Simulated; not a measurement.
Neutral tennessine inside a hard spherical wall (all orbitals vanish at R), configuration held at [Rn] 5f14 6d10 7s2 7p5 and not refilled when levels cross. Calculated with a radial shooting solver on a logarithmic mesh with Libxc functionals: scalar-relativistic Kohn-Sham, PBEsol, spin-polarised, spherical densities, point nucleus; open shells are filled with parallel spins first (spin-orbit coupling, left out, can overturn this in heavy ions). Eigenvalues in eV for spin up, with the zero of energy where the potential of the charges vanishes at infinity; a dash marks a level that is unbound or too diffuse for the functional's potential to be trusted. A positive occupied level is held by the wall or, in an anion where self-interaction has pushed it up, behind a barrier. The pressure on the wall is -dE/dV.

R (bohr)  E (hartree)  kinetic (hartree)    e(6p)    e(6d)    e(7s)   e(7p)  e(7d, empty)  e(6f, empty)  pressure (GPa)
free      -53172.8184          76167.452  -102.91  -31.111  -25.462  -6.419             -             -               0
12        -53172.8184          76167.455  -102.91  -31.109  -25.460  -6.418         1.250         3.410        0.000372
8         -53172.8148          76167.485  -102.73  -30.934  -25.297  -6.275         2.654         6.310           0.172
7         -53172.8051          76167.565  -102.41  -30.620  -25.008  -6.010         3.704         7.665           0.835
6         -53172.7685          76167.793  -101.58  -29.818  -24.287  -5.295         5.753         9.702            4.28
5         -53172.6280          76168.562  -99.572  -27.903  -22.601  -3.360        10.240        13.248            24.2
3.5       -53171.1134          76175.836  -89.758  -18.894  -14.225   9.167        33.946        27.488             527
3         -53168.8000          76186.415  -80.855  -10.743   -5.388  23.430        57.485        39.788            1890
2         -53140.1754          76301.051  -28.164   46.258   75.792  146.63        223.85        122.12           46200
1.5       -53048.8738          76620.042   70.989   173.03   289.12  429.35        555.22        291.25          381000

Cost: 10 timed runs behind this took 0.49 to 0.57 s of wall time each (median 0.52 s), on one thread (processor not recorded).
